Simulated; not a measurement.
Reactions of C5HClF6O2Zn, SMILES `FC(F)(F)C1=CC(C(F)(F)F)=[O+][Zn-]([Cl])[O]1`.

Computed with an electronic-structure code on PBE0-D4/def2-TZVP structures; ΔE is electronic, products minus reactants. CCSD(T)/CBS adds triple-zeta CCSD(T) − MP2 to the extrapolated MP2 energy (def2 sets, frozen cores). This one scheme is used for every species. def2 core potentials past Kr. For Hf, I, In, Sn outer-core shells are correlated without core-valence functions, which leaves a few kJ/mol of doubt a bond. Scalar relativity is left out up to krypton. One conformer a species, not always the lowest.

| reaction | MP2/CBS(def2) (eV) | CCSD(T)/CBS(def2) (eV) |
| --- | --- | --- |
| `FC(F)(F)C1=CC(C(F)(F)F)=[O+][Zn-]([Cl])[O]1` + `C[Si]Cl` → `[CH3][Zn-]1[O]C(C(F)(F)F)=CC(C(F)(F)F)=[O+]1` + `Cl[Si]Cl` | 0.00 | 0.08 |
| `FC(F)(F)C1=CC(C(F)(F)F)=[O+][Zn-]([Cl])[O]1` + `C[O][Sn][CH3]` → `C[O][Zn][Cl]` + `[CH3][Sn-]1[O]C(C(F)(F)F)=CC(C(F)(F)F)=[O+]1` | 0.03 | 0.14 |
| `FC(F)(F)C1=CC(C(F)(F)F)=[O+][Zn-]([Cl])[O]1` + `CC1=CC(C)=[O+][B-](Cl)(Cl)O1` → `CC1=CC(C)=[O+][Zn-]([Cl])[O]1` + `FC(F)(F)C1=CC(C(F)(F)F)=[O+][B-](Cl)(Cl)O1` | 0.38 | 0.38 |
| `FC(F)(F)C1=CC(C(F)(F)F)=[O+][Zn-]([Cl])[O]1` + `C[CH2][Al]([OH])[F]` → `C[CH2][Zn][Cl]` + `[OH][Al-]1([F])[O]C(C(F)(F)F)=CC(C(F)(F)F)=[O+]1` | -1.21 | -1.13 |
| `FC(F)(F)C1=CC(C(F)(F)F)=[O+][Zn-]([Cl])[O]1` + `[OH][Hf]([Cl])([Cl])[I]` → `[OH][Zn-]1[O]C(C(F)(F)F)=CC(C(F)(F)F)=[O+]1` + `[Cl][Hf]([Cl])([Cl])[I]` | 0.82 | 0.87 |
| `FC(F)(F)C1=CC(C(F)(F)F)=[O+][Zn-]([Cl])[O]1` + `[OH][Sn][F]` → `[F][Zn][Cl]` + `[OH][Sn-]1[O]C(C(F)(F)F)=CC(C(F)(F)F)=[O+]1` | 0.14 | 0.22 |
| `FC(F)(F)C1=CC(C(F)(F)F)=[O+][Zn-]([Cl])[O]1` + `CC(C)[O][Al]([CH3])[F]` → `CC(C)[O][Zn][Cl]` + `[CH3][Al-]1([F])[O]C(C(F)(F)F)=CC(C(F)(F)F)=[O+]1` | -0.25 | -0.21 |
| `FC(F)(F)C1=CC(C(F)(F)F)=[O+][Zn-]([Cl])[O]1` + `[F][In]([F])[SiH3]` → `[SiH3][Zn][Cl]` + `FC(F)(F)C1=CC(C(F)(F)F)=[O+][In-]([F])([F])[O]1` | 0.28 | 0.28 |
| `FC(F)(F)C1=CC(C(F)(F)F)=[O+][Zn-]([Cl])[O]1` + `C[S][Sn][OH]` → `C[S][Zn][Cl]` + `[OH][Sn-]1[O]C(C(F)(F)F)=CC(C(F)(F)F)=[O+]1` | -0.17 | -0.09 |

Largest T1 diagnostic: 0.018, for `[OH][Sn][F]`.

Wall-clock times of runs on species here (3 to 20 atoms): PBE0-D4/def2-TZVP relaxation (27 runs), 4.8 s to 2.1 min each on 2 to 11 threads, plus one NVIDIA H100 GPU for 14 of the runs; PBE0-D4/def2-TZVP vibrational analysis (17 runs), 7.5 s to 5.4 min each on 2 to 11 threads, plus one NVIDIA H100 GPU for 4 of the runs. They ran on various AMD EPYC, Arm Neoverse and Intel Xeon processors (where recorded). Some hosts and some GPUs were shared, so the times are rough. The program was a development build.
